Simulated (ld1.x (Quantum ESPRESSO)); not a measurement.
selenium TM: all-electron and pseudo phase curves

```json
{
  "Element": "selenium (Se)",
  "Generator": "ld1.x (Quantum ESPRESSO) 7.5",
  "Type": "norm-conserving Troullier–Martins (Kleinman–Bylander form)",
  "Functional": "LDA (PZ)",
  "Relativity": "scalar-relativistic",
  "Frozen core": "[Ar]",
  "Valence charge": "16",
  "Reference configuration": "3d10 4s1 4p5",
  "Partial waves": "4s (bound): rc 1.35 bohr; 4p (bound): rc 1.40 bohr; 3d (bound): rc 0.70 bohr",
  "Local potential": "the d channel",
  "Core correction": "a·sin(br)/r model core, default radius (core density twice the valence density)"
}
```

The phase is arctan(r·u′/u) with u = r·R(r), unwrapped; energies in Ry, scanned from -6 to 5 Ry. A pole is an energy at which the radial function vanishes at the test radius. The pseudo phase is shifted by a multiple of π to meet the all-electron one at the reference energy, and phase errors are pseudo minus all-electron; the curves can meet again beyond the range given. Levels narrower than the energy grid can be missing from the lists of poles.

For each channel, where are the poles, and over which energies does the pseudopotential scatter like the atom?

```tsv
channel	radius (bohr)	reference energy (Ry)	poles, all-electron	poles, pseudo	unbroken range about the reference energy with phases within 0.05 rad	phase error 1 Ry above the reference energy (rad)
s	1.56	-1.35	none	1.11	below 0.1	-0.026
p	1.56	-0.53	none	none	below 3.5	-0.014
d	1.56	-4.04	-3.80	-3.80	the whole range	+0.000
```

Note: ghost states, extra bound levels that the all-electron valence spectrum of the same l lacks: s at -926.9 eV, p at -389.6 eV. A true bound ghost makes a file unfit for plane-wave use.

Phases in the d channel:

| E (Ry) | all-electron | pseudo |
| --- | --- | --- |
| -6.00 | 1.267 | 1.267 |
| -5.74 | 1.251 | 1.251 |
| -5.48 | 1.230 | 1.230 |
| -5.22 | 1.201 | 1.201 |
| -4.96 | 1.155 | 1.155 |
| -4.70 | 1.065 | 1.066 |
| -4.44 | 0.809 | 0.809 |
| -4.18 | -0.567 | -0.568 |
| -3.92 | -1.463 | -1.463 |
| -3.66 | -1.643 | -1.642 |
| -3.40 | -1.717 | -1.716 |
| -3.14 | -1.760 | -1.759 |
| -2.88 | -1.790 | -1.789 |
| -2.62 | -1.813 | -1.813 |
| -2.36 | -1.834 | -1.833 |
| -2.10 | -1.853 | -1.852 |
| -1.84 | -1.871 | -1.870 |
| -1.58 | -1.889 | -1.888 |
| -1.32 | -1.907 | -1.906 |
| -1.06 | -1.927 | -1.925 |
| -0.80 | -1.947 | -1.946 |
| -0.54 | -1.970 | -1.968 |
| -0.28 | -1.994 | -1.992 |
| -0.02 | -2.022 | -2.019 |
| 0.24 | -2.053 | -2.049 |
| 0.50 | -2.088 | -2.084 |
| 0.76 | -2.129 | -2.124 |
| 1.02 | -2.177 | -2.171 |
| 1.28 | -2.235 | -2.226 |
| 1.54 | -2.304 | -2.293 |
| 1.80 | -2.388 | -2.373 |
| 2.06 | -2.491 | -2.472 |
| 2.32 | -2.619 | -2.594 |
| 2.58 | -2.775 | -2.743 |
| 2.84 | -2.960 | -2.920 |
| 3.10 | -3.167 | -3.121 |
| 3.36 | -3.383 | -3.333 |
| 3.62 | -3.587 | -3.539 |
| 3.88 | -3.768 | -3.723 |
| 4.14 | -3.919 | -3.880 |
| 4.40 | -4.043 | -4.008 |
| 4.66 | -4.143 | -4.113 |
| 4.92 | -4.224 | -4.198 |

The calculation behind this took 2.4 s on one thread (processor not recorded).
